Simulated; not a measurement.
No III, configuration [Rn] 5f12 6f2 (not the ground configuration). Method: scalar-relativistic Kohn-Sham, PBE, spin-polarised, spherical densities, point nucleus; open shells are filled with parallel spins first (spin-orbit coupling, left out, can overturn this in heavy ions); computed with a radial shooting solver on a logarithmic mesh with Libxc functionals.

Local quantities along the radius. ELF = 1/(1 + alpha^2) is the electron localisation function; alpha = (tau - tau_W)/tau_unif compares the Pauli kinetic energy density with that of the uniform gas (summed over spins). tau is taken from the large components.

| r (bohr) | ELF | alpha |
|---|---|---|
| 0.0004936 | 1.000 | 0.01283 |
| 0.0006852 | 1.000 | 0.01508 |
| 0.0009512 | 1.000 | 0.01826 |
| 0.00132 | 0.999 | 0.02302 |
| 0.001833 | 0.999 | 0.03063 |
| 0.002545 | 0.998 | 0.04378 |
| 0.003532 | 0.995 | 0.06879 |
| 0.004943 | 0.985 | 0.1239 |
| 0.006862 | 0.939 | 0.2540 |
| 0.009526 | 0.748 | 0.5809 |
| 0.01322 | 0.414 | 1.191 |
| 0.01836 | 0.358 | 1.339 |
| 0.02548 | 0.611 | 0.7978 |
| 0.03537 | 0.750 | 0.5777 |
| 0.04911 | 0.548 | 0.9082 |
| 0.06817 | 0.358 | 1.341 |
| 0.09463 | 0.647 | 0.7380 |
| 0.1314 | 0.592 | 0.8296 |
| 0.1824 | 0.339 | 1.397 |
| 0.2552 | 0.696 | 0.6615 |
| 0.3542 | 0.496 | 1.008 |
| 0.4918 | 0.388 | 1.256 |
| 0.6826 | 0.630 | 0.7663 |
| 0.9476 | 0.462 | 1.079 |
| 1.315 | 0.523 | 0.9545 |
| 1.826 | 0.426 | 1.160 |
| 2.535 | 0.034 | 5.312 |
| 3.519 | 0.030 | 5.728 |
| 4.885 | 0.059 | 3.987 |
| 6.782 | 0.027 | 6.056 |
| 9.414 | 0.002 | 20.61 |
| 13.07 | 0.000 | 212.9 |

On this mesh the ELF has minima near r = 0.016, 0.068, 0.18, 0.42, 0.95 bohr, which separate the shells, and maxima near 0.035 (0.75), 0.11 (0.70), 0.26 (0.70), 0.68 (0.63), 1.5 (0.53).

Self-consistent cycle (total energy in hartree, residual of the potential): 1: -36570.24442, 2e+01; 2: -36589.21375, 1e+01; 3: -36590.74571, 2e+00; 4: -36589.88833, 4e-01; 5: -36589.94023, 2e-01; 6: -36589.94752, 5e-02; 7: -36589.94940, 4e-03; 8: -36589.94941, 1e-03; 9: -36589.94943, 8e-04; 10: -36589.94943, 6e-05; 11: -36589.94943, 3e-06; 12: -36589.94943, 2e-06; 13: -36589.94943, 2e-07; 14: -36589.94943, 4e-08; 15: -36589.94943, 1e-08.

Time and hardware: the calculation behind this took 0.45 s (wall time) on one thread (processor not recorded).
